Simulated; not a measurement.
Program: an electronic-structure code. Geometries: PBE0-D4/def2-TZVP. ΔE: electronic, gas phase. CCSD(T)/CBS adds triple-zeta CCSD(T) − MP2 to the extrapolated MP2 energy (def2 sets, frozen cores). Functionals use def2-TZVPP. B3LYP here is the variant with VWN-RPA as its local correlation; programs differ in this. Each species was taken in one conformer, which may not be the lowest.

Reaction (redistribution): `FCO[SiH2]F` + `NC(F)O[SiH3]` → `NC(F)O[SiH2]F` + `FCO[SiH3]`

Problem. Is it downhill or uphill in electronic energy at CCSD(T)/CBS, and by how much? (Best estimate.)

Solution. The program gave: Nearly level: ΔE = +0.1 kcal/mol.

Problem. What do these levels give: r2SCAN-D4, ωB97M-V, PBE, PBE0, B3LYP, HF/def2-TZVPP, MP2/def2-TZVPP, SCS-MP2/def2-TZVPP, CCSD/def2-TZVPP, CCSD(T)/def2-TZVPP, HF/def2-QZVPP, MP2/def2-QZVPP? (Best estimate.)

Solution. The program gave: r2SCAN-D4 0.0, ωB97M-V 0.0, PBE 0.0, PBE0 0.0, B3LYP 0.0, HF/def2-TZVPP 0.1, MP2/def2-TZVPP 0.1, SCS-MP2/def2-TZVPP 0.1, CCSD/def2-TZVPP 0.1, CCSD(T)/def2-TZVPP 0.0, HF/def2-QZVPP 0.1, MP2/def2-QZVPP 0.1 kcal/mol.

Largest T1 diagnostic among the species: 0.012.

Wall-clock times of runs on species here (9 to 11 atoms): PBE0-D4/def2-TZVPP single point (4 runs), 2.2 to 3.4 s each; CCSD(T)/def2-TZVPP single point (4 runs), 94 s to 6.3 min each. They ran on 2 to 4 threads of Arm Neoverse V1 or Arm Neoverse V2. The hosts were shared, and the program was a development build.
